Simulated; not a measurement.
Results of a calculation; reference values are marked as such.
How relativity changes the ionisation of neutral francium ([Rn] 7s1) to Fr+ ([Rn]). Spin-unpolarised spherical Kohn-Sham, PBE, point nucleus unless stated (finite: rms radius 5.6951 fm), a radial shooting solver on a logarithmic mesh with Libxc functionals. A level marked "c x" has the speed of light scaled by that factor.

[
 {"level": "non-rel.", "E(Fr) (hartree)": "-22479.6791", "E(Fr+) (hartree)": "-22479.5477", "IE (eV)": "3.576", "HOMO": "7s", "<r> HOMO (bohr)": "6.161"},
 {"level": "scalar-rel.", "E(Fr) (hartree)": "-24258.6004", "E(Fr+) (hartree)": "-24258.4521", "IE (eV)": "4.035", "HOMO": "7s", "<r> HOMO (bohr)": "5.514"},
 {"level": "scalar-rel., finite nucleus", "E(Fr) (hartree)": "-24248.4006", "E(Fr+) (hartree)": "-24248.2525", "IE (eV)": "4.032", "HOMO": "7s", "<r> HOMO (bohr)": "5.518"},
 {"level": "Dirac", "E(Fr) (hartree)": "-24328.7531", "E(Fr+) (hartree)": "-24328.6049", "IE (eV)": "4.033", "HOMO": "7s1/2", "<r> HOMO (bohr)": "5.519"},
 {"level": "Dirac, finite nucleus", "E(Fr) (hartree)": "-24318.3899", "E(Fr+) (hartree)": "-24318.2418", "IE (eV)": "4.030", "HOMO": "7s1/2", "<r> HOMO (bohr)": "5.523"},
 {"level": "Dirac, c x 1.5", "E(Fr) (hartree)": "-23198.3784", "E(Fr+) (hartree)": "-23198.2410", "IE (eV)": "3.737", "HOMO": "7s1/2", "<r> HOMO (bohr)": "5.912"},
 {"level": "Dirac, c x 2", "E(Fr) (hartree)": "-22867.9565", "E(Fr+) (hartree)": "-22867.8220", "IE (eV)": "3.660", "HOMO": "7s1/2", "<r> HOMO (bohr)": "6.026"},
 {"level": "Dirac, c x 3", "E(Fr) (hartree)": "-22647.6142", "E(Fr+) (hartree)": "-22647.4815", "IE (eV)": "3.611", "HOMO": "7s1/2", "<r> HOMO (bohr)": "6.103"}
]

NIST Atomic Spectra Database: 4.073 eV (measured). The relativistic part of the total energy of Fr is -1839 hartree (Dirac, finite nucleus), 8.2 % of the non-relativistic value. Spin polarisation and multiplet splitting of open shells are left out at every level.

Beside tabulated values, note that relativity, absent from the non-relativistic runs, is large for the heavy elements, and spin-unpolarised runs miss the spin-polarisation part of the exchange energy of open shells, and scalar-relativistic runs lack spin-orbit coupling.

Cost: 16 timed runs behind this took 0.17 to 0.27 s of wall time each (median 0.23 s), on one thread of Arm Neoverse N1. The hosts were shared, so the times are rough.
